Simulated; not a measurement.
Reactions of C2H5FO2Si (`CC(=O)O[SiH2]F`).

Gas-phase electronic energies from the program, PBE0-D4/def2-TZVP geometries. CCSD(T)/CBS adds triple-zeta CCSD(T) − MP2 to the extrapolated MP2 energy (def2 sets, frozen cores). This one scheme is used for every species. Each species was taken in one conformer, which may not be the lowest. Close contacts that the SMILES don't draw, and that count in the energies: O···B 1.66 Å in `BC(O)O`; O···B 1.65 Å in `BC(O)OC`.

```tsv
reaction	CCSD(T)/CBS(def2) (kJ/mol)
`CC(=O)O[SiH2]F` + `BC(O)O` → `BC(O)OC` + `O=CO[SiH2]F`	73
`CC(=O)O[SiH2]F` + `N[Si](O)(O)F` → `O[Si](O)(F)N[SiH2]F` + acetic acid	20
`CC(=O)O[SiH2]F` + `O[SiH](F)F` → `CC(=O)O[SiH](F)F` + `O[SiH2]F`	7
`CC(=O)O[SiH2]F` + HCl → `CC(=O)O[SiH2]Cl` + H–F	43
`CC(=O)O[SiH2]F` + `O=CO` → `O=CO[SiH2]F` + acetic acid	4
`CC(=O)O[SiH2]F` + `B[SiH2]O` → `B[SiH2]O[SiH2]F` + acetic acid	?
`CC(=O)O[SiH2]F` + silanol → `F[SiH2]O[SiH3]` + acetic acid	?
`CC(=O)O[SiH2]F` + acetic acid → `CC(=O)OC(C)=O` + `O[SiH2]F`	39
`CC(=O)O[SiH2]F` + `C1=NC1` → `CC1=NC1` + `O=CO[SiH2]F`	0
`CC(=O)O[SiH2]F` + `C=N` → `C=N[SiH2]F` + acetic acid	?
```

(1) Fill in the missing values. (Estimate.)

Largest T1 diagnostic: 0.016, for `O=CO`.

Answers

(1) Computed: `CC(=O)O[SiH2]F` + `B[SiH2]O` → `B[SiH2]O[SiH2]F` + acetic acid: -34.7 kJ/mol; `CC(=O)O[SiH2]F` + silanol → `F[SiH2]O[SiH3]` + acetic acid: -32.6 kJ/mol; `CC(=O)O[SiH2]F` + `C=N` → `C=N[SiH2]F` + acetic acid: +46.9 kJ/mol.

Wall times of runs on species here (2 to 13 atoms): PBE0-D4/def2-TZVP relaxation (23 runs), 0.65 s to 2.4 min each on 2 to 4 threads, plus one NVIDIA H100 GPU for 3 of the runs; PBE0-D4/def2-TZVP vibrational analysis (21 runs), 1.2 s to 4.9 min each on 2 to 4 threads, plus one NVIDIA H100 GPU for 2 of the runs. They ran on various AMD EPYC, Arm Neoverse and Intel Xeon processors (where recorded). Some hosts and some GPUs were shared, and the program was a development build.
